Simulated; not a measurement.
Someone proposes this structure and relaxes it. Al2H4O5 (intended: SMILES [OH][Al]([OH])[O][Al]([OH])[OH]), bond Al2-O3 stretched by 1.4 A.

```xyz
11

O     -3.1075     0.5359    -0.2459
Al    -1.4529    -0.2791    -0.3033
O     -1.4752    -3.4706    -0.9037
O     -0.2205     0.3062     0.9396
Al     1.3787     0.7150     0.1112
O      2.8672    -0.1672     0.6925
O      1.5913     2.4987    -0.3246
H     -2.9993     1.4927    -0.4811
H     -1.3978    -3.9215    -0.0195
H      3.3154    -0.6980    -0.0074
H      1.5006     2.9880     0.5423
```
Charge 0, spin multiplicity 1.

Level of theory: PBE0/def2-TZVP, restricted.

After 25 energy evaluations the energy has fallen by 177.1 kcal/mol and the intended bonds are there. Against the start: Newly counted as bonds: Al2–O3 (3.25 → 1.69 Å). The end point (Cs): very flat minimum (lowest mode 16 cm⁻¹; its symmetry is not resolved).

Final geometry:
Bonds (Å): O1–Al2 1.688, O1–H8 0.955, Al2–O3 1.689, Al2–O4 1.685, O3–H9 0.956, O4–Al5 1.676, Al5–O6 1.692, Al5–O7 1.691, O6–H10 0.956, O7–H11 0.955; angles (°): Al2–O1–H8 121.6, O1–Al2–O3 116.2, O1–Al2–O4 121.3, O3–Al2–O4 122.5, Al2–O3–H9 120.9, Al2–O4–Al5 151.4, O4–Al5–O6 118.1, O4–Al5–O7 123.2, O6–Al5–O7 118.7, Al5–O6–H10 121.7, Al5–O7–H11 122.8.

Bonds are judged by distance (1.2 times the sum of covalent radii, 1.32 for bridging hydrogen, 1.5 where pieces are held stiffly; atoms across a flat four-ring of two O, N, S or halogen bridges, and doubly bridged s-block atoms, are not joined).
